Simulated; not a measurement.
The numbers below are computed, except where a source is named.
Ac44+, 45 electrons, occupied as [Ar] 3d10 4s2 4p5.75 4d9 5s0.25 (fractional occupations, a model configuration).

Code: a radial shooting solver on a logarithmic mesh with Libxc functionals. Model: Dirac Kohn-Sham, LDA (Slater exchange, Perdew-Wang correlation), spin-unpolarised, spherical densities, finite nucleus; open shells fill j = l - 1/2 first; Fermi nuclear charge, rms radius 5.6697 fm.

Energy parts (Ry):
total: -49028.9400
kinetic: 59451.6120
electron-nucleus: -118915.7533
Hartree: 11143.5395
exchange-correlation: -708.3382

Orbitals (lengths in bohr, moments of r in powers of bohr; r(max) is where P^2 peaks):
1s1/2: occ. 2; eigenvalue (Ry) -7987.303; r(max) 0.008624; <r^2> 0.0002878; small-component weight 1.18e-01
2s1/2: occ. 2; eigenvalue (Ry) -1592.954; r(max) 0.05108; <r^2> 0.004262; small-component weight 2.76e-02
2p1/2: occ. 2; eigenvalue (Ry) -1541.288; r(max) 0.03672; <r^2> 0.002953; small-component weight 2.77e-02
2p3/2: occ. 4; eigenvalue (Ry) -1302.727; r(max) 0.04528; <r^2> 0.004121; small-component weight 2.38e-02
3s1/2: occ. 2; eigenvalue (Ry) -505.2281; r(max) 0.1436; <r^2> 0.02718; small-component weight 9.54e-03
3p1/2: occ. 2; eigenvalue (Ry) -481.8135; r(max) 0.1331; <r^2> 0.02445; small-component weight 9.50e-03
3p3/2: occ. 4; eigenvalue (Ry) -426.4443; r(max) 0.1499; <r^2> 0.03033; small-component weight 8.37e-03
3d3/2: occ. 4; eigenvalue (Ry) -388.8012; r(max) 0.1155; <r^2> 0.02281; small-component weight 8.22e-03
3d5/2: occ. 6; eigenvalue (Ry) -377.3462; r(max) 0.1200; <r^2> 0.02437; small-component weight 7.93e-03
4s1/2: occ. 2; eigenvalue (Ry) -219.3131; r(max) 0.3093; <r^2> 0.1128; small-component weight 3.97e-03
4p1/2: occ. 2; eigenvalue (Ry) -208.8897; r(max) 0.3040; <r^2> 0.1107; small-component weight 3.90e-03
4p3/2: occ. 3.75; eigenvalue (Ry) -191.7402; r(max) 0.3323; <r^2> 0.1304; small-component weight 3.51e-03
4d3/2: occ. 4; eigenvalue (Ry) -175.2453; r(max) 0.3158; <r^2> 0.1232; small-component weight 3.35e-03
4d5/2: occ. 5; eigenvalue (Ry) -171.7586; r(max) 0.3235; <r^2> 0.1286; small-component weight 3.26e-03
5s1/2: occ. 0.25; eigenvalue (Ry) -121.0034; r(max) 0.5676; <r^2> 0.3453; small-component weight 2.00e-03
5p1/2: occ. 0; eigenvalue (Ry) -116.0736; r(max) 0.5705; <r^2> 0.3503; small-component weight 1.96e-03
5p3/2: occ. 0; eigenvalue (Ry) -109.0663; r(max) 0.6106; <r^2> 0.3965; small-component weight 1.82e-03
6s1/2: occ. 0; eigenvalue (Ry) -76.95263; r(max) 0.9167; <r^2> 0.8337; small-component weight 1.21e-03

The highest occupied level is 5s1/2 at -1646.3 eV. The electron density at the nucleus is 4.825e+06 e/bohr^3. Summed over all electrons, <r^2> = 2.652 bohr^2, which gives a Langevin (diamagnetic) susceptibility term of -2.1 x 10^-6 cm^3/mol.

Timing: the run behind this took 0.12 s of wall time on one thread (processor not recorded).
